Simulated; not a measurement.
Problem. Neutral roentgenium: order these configurations by energy. All-electron calculation, non-relativistic Kohn-Sham, PBE, spin-polarised, spherical densities, point nucleus. Program: a radial shooting solver on a logarithmic mesh with Libxc functionals. Open shells are filled with parallel spins first. [Rn] 5f14 6d10 7p1; [Rn] 5f14 6d10 7s1; [Rn] 5f14 6d9 7s1 7p1; [Rn] 5f14 6d9 7s2.

Solution. From the lowest, in eV above it: [Rn] 5f14 6d10 7s1 0.000; [Rn] 5f14 6d10 7p1 3.020; [Rn] 5f14 6d9 7s2 5.710; [Rn] 5f14 6d9 7s1 7p1 8.536.

Run times: 4 timed runs behind this took 0.41 to 5.6 s of wall time each, on one thread (processor not recorded).
